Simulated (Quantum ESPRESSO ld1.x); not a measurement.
Input (ld1.x (Quantum ESPRESSO 7.5)):

```
 &input
    zed=93.0,
    iswitch=1,
    rel=2,
    dft='EV93',
    config='[Ar] 4d1 4s0 3d0 4p0 4f0',
    rel_dist='average',
    verbosity='high',
    lsmall=.true.,
    prefix='ld1',
    max_out_wfc=37,
    file_charge='ld1.rho',
 /
```

It prints, in part:

```
     Program LD1 v.7.5 starts

     --------------------------- All-electron run ----------------------------

     dirac relativistic calculation

     atomic number is 93.00
     dft =EV93   lsd =0 sic =0 latt =0  beta=0.20 tr2=1.0E-14
     Exchange-correlation= EV93
                           (   1   4  25   0   0   0   0)
     mesh =2143 r(mesh) =  99.82319 a.u. xmin = -8.00 dx = 0.00800
     1 Ry =  13.60569312 eV, c = 137.03599908

     n l j   nl                  e(Ry)          e(Ha)          e(eV)
     Spin orbit split results
     1 0 0.5 1S 1( 2.00)   -9216.713736539   -4608.356868270-125399.7787018
     2 0 0.5 2S 1( 2.00)   -2100.856062199   -1050.428031100 -28583.6028779
     2 1 0.5 2P 1( 2.00)   -2046.249103121   -1023.124551561 -27840.6373503
     2 1 1.5 2P 1( 4.00)   -1744.825695962    -872.412847981 -23739.5629724
     3 0 0.5 3S 1( 2.00)    -820.713546229    -410.356773114 -11166.3766519
     3 1 0.5 3P 1( 2.00)    -799.894554770    -399.947277385 -10883.1198430
     3 1 1.5 3P 1( 4.00)    -720.066903287    -360.033451644  -9797.0093141
     4 2 1.5 4D 1( 0.40)    -376.599717083    -188.299858541  -5123.9001808
     4 2 2.5 4D 1( 0.60)    -369.752290668    -184.876145334  -5030.7361983
     4 0 0.5 4S 1( 0.00)    -427.586594043    -213.793297021  -5817.6119821
     3 2 1.5 3D 1( 0.00)    -693.962920877    -346.981460438  -9441.8465402
     3 2 2.5 3D 1( 0.00)    -676.768469740    -338.384234870  -9207.9041146
     4 1 0.5 4P 1( 0.00)    -418.515688014    -209.257844007  -5694.1960183
     4 1 1.5 4P 1( 0.00)    -387.862894627    -193.931447313  -5277.1435181
     4 3 2.5 4F 1( 0.00)    -360.168813965    -180.084406983  -4900.3463553
     4 3 3.5 4F 1( 0.00)    -357.428483108    -178.714241554  -4863.0622546
     Averaged results
     1 0     1S 1( 2.00)   -9216.713736539   -4608.356868270-125399.7787018
     2 0     2S 1( 2.00)   -2100.856062199   -1050.428031100 -28583.6028779
     2 1     2P 1( 6.00)   -1845.300165015    -922.650082508 -25106.5877650
     3 0     3S 1( 2.00)    -820.713546229    -410.356773114 -11166.3766519
     3 1     3P 1( 6.00)    -746.676120448    -373.338060224 -10159.0461571
     4 2     4D 1( 1.00)    -372.491261234    -186.245630617  -5068.0017913
     4 0     4S 1( 0.00)    -427.586594043    -213.793297021  -5817.6119821
     3 2     3D 1( 0.00)    -683.646250195    -341.823125097  -9301.4810848
     4 1     4P 1( 0.00)    -398.080492422    -199.040246211  -5416.1610181
     4 3     4F 1( 0.00)    -358.602910618    -179.301455309  -4879.0411549

     final scf error:  8.7E-15 reached in  29 iterations

     Etot =  -44287.571654 Ry,  -22143.785827 Ha, -602563.109091 eV

     Ekin =   57331.295877 Ry,   28665.647938 Ha,  780032.018041 eV
     Encl = -105334.532258 Ry,  -52667.266129 Ha,-1433149.321155 eV
     Eh   =    4224.960011 Ry,    2112.480006 Ha,   57483.509369 eV
     Exc  =    -509.295284 Ry,    -254.647642 Ha,   -6929.315347 eV

     normalization and overlap integrals

     s(1S/1S) =  1.000000  <r> =   0.0134  <r2> =    0.0003  r(max) =   0.0079
     LC norm =  0.86891906 + SC norm =  0.13108094 =  1.00000000
     s(2S/2S) =  1.000000  <r> =   0.0551  <r2> =    0.0037  r(max) =   0.0472
     LC norm =  0.96863307 + SC norm =  0.03136693 =  1.00000000
     s(2P/2P) =  1.000000  <r> =   0.0446  <r2> =    0.0025  r(max) =   0.0346
     LC norm =  0.96868637 + SC norm =  0.03131363 =  1.00000000
     s(2P/2P) =  1.000000  <r> =   0.0547  <r2> =    0.0036  r(max) =   0.0429
     LC norm =  0.97347789 + SC norm =  0.02652211 =  1.00000000
     s(3S/3S) =  1.000000  <r> =   0.1368  <r2> =    0.0215  r(max) =   0.1305
     LC norm =  0.98794639 + SC norm =  0.01205361 =  1.00000000
     s(3P/3P) =  1.000000  <r> =   0.1277  <r2> =    0.0191  r(max) =   0.1204
     LC norm =  0.98806080 + SC norm =  0.01193920 =  1.00000000
     s(3P/3P) =  1.000000  <r> =   0.1431  <r2> =    0.0238  r(max) =   0.1358
     LC norm =  0.98934722 + SC norm =  0.01065278 =  1.00000000
     s(4D/4D) =  1.000000  <r> =   0.2559  <r2> =    0.0752  r(max) =   0.2555
     LC norm =  0.99459688 + SC norm =  0.00540312 =  1.00000000
     s(4D/4D) =  1.000000  <r> =   0.2617  <r2> =    0.0785  r(max) =   0.2617
     LC norm =  0.99471973 + SC norm =  0.00528027 =  1.00000000
     s(4S/4S) =  1.000000  <r> =   0.2609  <r2> =    0.0770  r(max) =   0.2638
     LC norm =  0.99393202 + SC norm =  0.00606798 =  1.00000000
     s(3D/3D) =  1.000000  <r> =   0.1218  <r2> =    0.0172  r(max) =   0.1035
     LC norm =  0.98960501 + SC norm =  0.01039499 =  1.00000000
     s(3D/3D) =  1.000000  <r> =   0.1264  <r2> =    0.0184  r(max) =   0.1068
     LC norm =  0.98991720 + SC norm =  0.01008280 =  1.00000000
     s(4P/4P) =  1.000000  <r> =   0.2534  <r2> =    0.0733  r(max) =   0.2555
     LC norm =  0.99398820 + SC norm =  0.00601180 =  1.00000000
     s(4P/4P) =  1.000000  <r> =   0.2748  <r2> =    0.0859  r(max) =   0.2790
     LC norm =  0.99448515 + SC norm =  0.00551485 =  1.00000000
     s(4F/4F) =  1.000000  <r> =   0.2273  <r2> =    0.0578  r(max) =   0.2010
     LC norm =  0.99488166 + SC norm =  0.00511834 =  1.00000000
     s(4F/4F) =  1.000000  <r> =   0.2302  <r2> =    0.0592  r(max) =   0.2026
     LC norm =  0.99493084 + SC norm =  0.00506916 =  1.00000000

     LC charge = 18.41046245 + SC charge =  0.58953755 = 19.00000000

     ------------------------ End of All-electron run ------------------------
```

Run on one thread of a shared host, so times are rough (Intel(R) Xeon(R) Processor @ 2.60GHz): 0.69 s of CPU time, 0.75 s wall, 29 iterations on 2143 mesh points.
